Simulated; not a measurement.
The cluster Sn3S3. Charge 0, multiplicity 1. Geometry relaxed at r2SCAN-D4/def2-SVP.

Cartesian coordinates in Å:
```
Sn -0.166 0.520 -1.677
Sn 2.410 -0.479 0.700
Sn -1.179 -0.253 1.287
S 0.873 1.487 0.686
S 0.510 -1.761 -0.285
S -2.449 0.486 -0.710
```

In the def2 sets Sn takes a core potential; there is no spin–orbit coupling. The structure comes from a short search, and lower isomers may exist.

(1) Estimate the harmonic wavenumbers at RKS r2SCAN-D4/def2-SVP (unscaled). Is this a minimum?

Results:

(1) 74, 99, 111, 135, 148, 156, 176, 262, 293, 304, 347, 356 cm⁻¹. Yes, no mode is imaginary beyond noise. Zero-point energy 14.7 kJ/mol. Run time 1.7 min (4 threads of Arm Neoverse V1 on a shared host).
